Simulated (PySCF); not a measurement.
Structure elucidation problem

An unknown has the formula C₇H₁₂FNSi. Its calculated NMR data are:

¹H NMR (400 MHz, computed): δ 4.10 (m, 1H), 4.03 (m, 1H), 2.20 (m, 1H), 1.97 (m, 1H), 1.83 (m, 1H), 1.67 (m, 1H), 1.53 (m, 1H), 1.24 (m, 3H), 0.87 (m, 1H), 0.61 (m, 1H).

¹³C{¹H} NMR (computed): δ 121.8, 91.2, 40.6, 36.6, 23.1, 9.6, 6.6.

Computational details: GIAO B97-2/pcSseg-1 shieldings, PBE0-D3(BJ)/def2-SVP structure, in PySCF (non-relativistic Hamiltonian, a single conformation, equivalent nuclei averaged, no solvent model).

δ = σ(ref) − σ, references computed at the same level: ¹H (σref 31.38), ¹³C (σref 183.69) vs TMS.

Question: What is the structure?

Answer: 
- Rings plus π bonds: 3 (1 ring in the answer).
- 7 carbon signals for 7 carbons: no two carbons are equivalent.
- Carbon types of the structure: 2 × C, 1 × CH, 3 × CH2, 1 × CH3, leaving 2 H on heteroatoms.
- δC 121.8: nitrile carbon; C≡N carbons fall here, among the sp2 signals but without a proton.
- δC 91.2: fully substituted sp3 carbon bonded to F; pulled downfield by the heteroatom.
- δC 40.6, 36.6: sp3 CH2 in a ring; saturated and bonded to C and H only.
- δC 23.1: methyl carbon; a saturated carbon with 1 carbon neighbour and no heteroatom attached.
- δC 9.6: sp3 CH bonded to Si, α to a nitrile; an electropositive neighbour leaves it electron-rich and shielded.
- δC 6.6: sp3 CH2 bonded to Si; an electropositive neighbour leaves it electron-rich and shielded.
- δH 0.87, 0.61: hydrogen on an sp3 CH2 bonded to Si; an electropositive neighbour shields it, as in TMS itself.

The compound is SMILES [C@H]1(C#N)[SiH2]CC[C@@](C)(F)C1.

The shifts were computed for this structure.

Splittings by ¹⁹F in the carbon and heteronuclear signals aren't shown, as no couplings were computed. Shifts are as computed. Against solution values, carbons near 30 ppm lie about +1 ppm off and those near 130 ppm about +2 ppm. Of 1211 compounds with measured shifts, 218 miss one by over three times the rms of a fit or turn the order of signals round; such compounds aren't used in these exercises. Multiplicities follow the n + 1 count of equivalent neighbours, as no J values were calculated; m marks all less simple cases, F and P coupling included.

The B97-2/pcSseg-1 NMR shielding run behind this (22 atoms in its input) took 71 s of wall time on one thread (processor not recorded).
